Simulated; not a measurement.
Sg4+, 102 electrons, occupied as [Rn] 5f14 6d2. Calculated with a radial shooting solver on a logarithmic mesh with Libxc functionals: scalar-relativistic Kohn-Sham, exchange-only B88, spin-polarised, spherical densities, finite nucleus; open shells are filled with parallel spins first (spin-orbit coupling, left out, can overturn this in heavy ions); Fermi nuclear charge, rms radius 5.97 fm (estimated from 0.836 A^(1/3) + 0.57 fm).

Unscreened Slater integrals over Kohn-Sham orbitals (hartree). They are taken over the spin-up orbitals. Empty in this configuration: 7s.

| integral | value |
|---|---|
| F0(6d,6d) | 0.47496 |
| F2(6d,6d) | 0.25785 |
| F4(6d,6d) | 0.17385 |
| F0(6d,5f) | 0.58593 |
| F2(6d,5f) | 0.18045 |
| F4(6d,5f) | 0.091683 |
| G1(6d,5f) | 0.074605 |
| G3(6d,5f) | 0.062701 |
| G5(6d,5f) | 0.049281 |
| F0(6d,6p) | 0.54168 |
| F2(6d,6p) | 0.26747 |
| G1(6d,6p) | 0.29840 |
| G3(6d,6p) | 0.18848 |
| F0(6d,6s) | 0.56918 |
| G2(6d,6s) | 0.14023 |
| F0(6d,7s) | 0.40611 |
| G2(6d,7s) | 0.14873 |
| F0(5f,5f) | 1.0529 |
| F2(5f,5f) | 0.53009 |
| F4(5f,5f) | 0.34998 |
| F6(5f,5f) | 0.25861 |
| F0(5f,6p) | 0.77290 |
| F2(5f,6p) | 0.32081 |
| G2(5f,6p) | 0.17651 |
| G4(5f,6p) | 0.13577 |
| F0(5f,6s) | 0.90887 |
| G3(5f,6s) | 0.25785 |
| F0(5f,7s) | 0.46432 |
| G3(5f,7s) | 0.026391 |
| F0(6p,6p) | 0.66554 |
| F2(6p,6p) | 0.36580 |
| F0(6p,6s) | 0.73082 |
| G1(6p,6s) | 0.43793 |
| F0(6p,7s) | 0.43870 |
| G1(6p,7s) | 0.056585 |
| F0(6s,6s) | 0.83224 |
| F0(6s,7s) | 0.45294 |
| G0(6s,7s) | 0.022295 |
| F0(7s,7s) | 0.36868 |

Derived for the open shells (J is the average intra-shell exchange parameter used in DFT+U). 6d: Racah B = F2/49 - 5 F4/441 = 0.003291 hartree, C = 35 F4/441 = 0.01380 hartree, C/B = 4.19, F4/F2 = 0.674, J = (F2 + F4)/14 = 0.03084 hartree.

The calculation behind this took 0.5 s of wall time on one thread of Arm Neoverse N1. The host was shared with other jobs, which can slow a run.
